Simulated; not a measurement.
Problem. Ionisation of the neptunium ion Np+, [Rn] 5f4 6d1 7s1, to [Rn] 5f5 as the strength of local exchange is varied. Calculated with a radial shooting solver on a logarithmic mesh with Libxc functionals: scalar-relativistic Kohn-Sham, Slater X-alpha exchange (alpha = 2/3 is LDA exchange), no correlation, spin-polarised, spherical densities, finite nucleus; open shells are filled with parallel spins first (spin-orbit coupling, left out, can overturn this in heavy ions); Fermi nuclear charge, rms radius 5.7436 fm.

alpha  E(Np+) (hartree)  exchange (hartree)  IE (eV)  -e of the level emptied (eV)  <r> of it (bohr)
0.558       -28649.1571           -381.3976   10.447                    6.935 (6d)             3.063
0.696       -28744.4122           -477.3457    9.924                    8.165 (6d)             2.909
0.826       -28834.4422           -568.3149    9.310                    9.431 (6d)             2.780
0.914       -28895.5487           -630.2145    8.834                   10.344 (6d)             2.702
0.924       -28902.5010           -637.2649    8.777                   10.450 (6d)             2.694
1.009       -28961.6635           -697.3278    8.270                   11.377 (6d)             2.624
1.018       -28967.9350           -703.7015    8.214                   11.478 (6d)             2.617
?           -28724.3678           -457.1297   10.046                    7.897 (6d)             2.939

Which alpha was used in the last row?

Solution. alpha = 0.667. NIST Atomic Spectra Database: 11.5 +/- 0.4 eV (semi-empirical). The central value is not met in this range of alpha. Open shells are spherical and high-spin; term and fine-structure splittings are not resolved. Spin-orbit splitting is averaged out at the scalar-relativistic level.

Cost: 16 timed runs behind this took 0.37 to 0.43 s of wall time each (median 0.42 s), on one thread (processor not recorded).
